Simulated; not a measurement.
Input (PBE0/6-31G*):

Input:
```yaml
crystal:
  periodic: [false, false, false]
  atoms:
    - {symbol: C, position_ang: [0.00000000, 0.00000000, 0.00000000]}
    - {symbol: H, position_ang: [0.53559480, 0.93585773, 0.03753667]}
    - {symbol: H, position_ang: [-1.07886998, -0.00405594, -0.01111717]}
    - {symbol: H, position_ang: [0.54327518, -0.93180178, -0.02641950]}
basis:
  gaussian:
    orbitals: 6-31G*
hamiltonian:
  xc: {name: PBE0}
magnetization: {spin_polarized: true, initial_magnetization: 1}
```

Output:

```
Functional definition: PBE0
integrals: 0.00 GiB planned
241 factors; integrals over basis functions are off by at most 8.3e-4 eV
mean field: 0.06 GiB planned
mean field evaluation 1: about -1080.9975 eV, gradient 1.7e1 eV
mean field evaluation 2: about -1081.3415 eV, gradient 1.5e1 eV
mean field evaluation 4: about -1082.4845 eV, gradient 8.9e-2 eV
mean field evaluation 8: about -1082.4809 eV, gradient 1.5e-3 eV
mean field -1082.48091211 eV, -39.7804397880 hartree, gradient 2.9e-5 eV, S^2 0.754545; 0 other end points of the search recorded, 0 dependent functions left out
reference -1082.48092267 eV, -39.7804401762 hartree; 5, 4 occupied and 16, 17 virtual orbitals, 241 factors
Total energy: -1082.48092267 eV, -39.7804401762 hartree
```
